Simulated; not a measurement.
Reaction (ligand exchange at the Si–S bond): `S[SiH2]CCl` + PH₃ → `P[SiH2]CCl` + H₂S

Computed with an electronic-structure code on PBE0-D4/def2-TZVP structures; ΔE is electronic, products minus reactants. CCSD(T)/CBS adds triple-zeta CCSD(T) − MP2 to the extrapolated MP2 energy (def2 sets, frozen cores). This one scheme is used for every species. Functionals use def2-TZVPP. Each species was taken in one conformer, which may not be the lowest.

| level | ΔE (kcal/mol) |
| --- | --- |
| CAM-B3LYP-D4 | 9.5 |
| ωB97X-V | 9.2 |
| revPBE | 8.8 |
| PBE0 | 8.9 |
| BHLYP | 10.5 |
| HF/def2-SVP | 10.8 |
| CCSD(T)/def2-TZVPP | 9.2 |
| HF/CBS(def2) | 11.7 |

Question: What does CCSD(T)/CBS give? (Best estimate.)

Answer: The calculation gave: +9.1 kcal/mol. The listed levels differ from it by 0.4, 0.1, -0.3, -0.2, 1.4, 1.7, 0.1, 2.6 kcal/mol.

Largest T1 diagnostic among the species: 0.013.

Leaving LDA and LC-ωPBE aside and taking each functional with its dispersion term where it has one, the values, not all of them listed here, spread over 2.1 kcal/mol, from revPBE-D4 to B2PLYP. In def2-TZVPP, CCSD(T) changes the Hartree–Fock value by −2.5 kcal/mol (the triples alone add −0.3 kcal/mol) and MP2 changes it by −1.9 kcal/mol.

CCSD(T)/CBS has its own doubt, a few kJ/mol and more with outer-core shells, so smaller differences from it don't rank the levels.

Wall times of runs on species here (3 to 10 atoms): revPBE-D4/def2-TZVPP single point (4 runs), 0.15 to 3.2 s each; PBE0-D4/def2-TZVP vibrational analysis (4 runs), 2.9 s to 3.4 min each. They ran on 2 threads of Arm Neoverse V1 or Intel Xeon Platinum 8488C (where recorded). Some hosts were shared, so the times are rough. The program was a development build.
